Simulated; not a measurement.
Harmonic frequencies (cm⁻¹) at PBE0-D4/def2-TZVP from the program: 80, 120, 165, 241, 301, 373, 448, 609, 646, 700, 713, 731, 764, 2161, 2164.

Q: Which molecule is it?
A. `Cl[SiH]1CS1`
B. `[F][Ge@H]1[O][Ge@H]1[Cl]`
C. `B/C=C(\F)Cl`
D. `FC1=CB1`

A: B.

Wall times of runs on species here: PBE0-D4/def2-TZVP vibrational analysis (4 runs), 20 s to 2.2 min each. They ran on 2 to 4 threads of various AMD EPYC, Arm Neoverse and Intel Xeon processors. Shared hosts; development build.
